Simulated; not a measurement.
Species: U II. Configuration: [Rn] 5f(up 2.25, down 0.75) 7s2 (fractional occupations, a model configuration). Method: scalar-relativistic Kohn-Sham, r2SCAN, spin-polarised, spherical densities, finite nucleus; meta-GGA in the generalised Kohn-Sham scheme; Fermi nuclear charge, rms radius 5.8571 fm; computed with a radial shooting solver on a logarithmic mesh with Libxc functionals.

Normalised radial functions P(r) = r R(r), r in bohr:

r	6s down	5f up
0.001206	0.0738	0.0000
0.001934	0.0961	0.0000
0.003125	0.1181	0.0000
0.00501	0.1294	0.0000
0.008097	0.1114	0.0001
0.01298	0.0407	0.0003
0.02098	-0.0880	0.0016
0.03363	-0.1913	0.0077
0.05392	-0.0945	0.0325
0.08714	0.2104	0.1133
0.1397	0.1602	0.2813
0.2258	-0.3497	0.4302
0.3619	0.0193	0.2247
0.5849	0.5305	-0.4111
0.9377	-0.4914	-0.8621
1.503	-0.9605	-0.7492
2.43	-0.3422	-0.3756
3.895	-0.0310	-0.1150
6.295	-0.0005	-0.0170
10.09	0.0000	-0.0007

6s down: eigenvalue -55.915 eV, 5 radial nodes at r = 0.0154, 0.0633, 0.163, 0.358, 0.781 bohr, <r> = 1.48 bohr, 90 % of the charge inside 2.10 bohr. 5f up: eigenvalue -10.940 eV, 1 radial node at r = 0.439 bohr, <r> = 1.45 bohr, 90 % of the charge inside 2.34 bohr.

The run behind this took 0.41 s of wall time on one thread (processor not recorded).
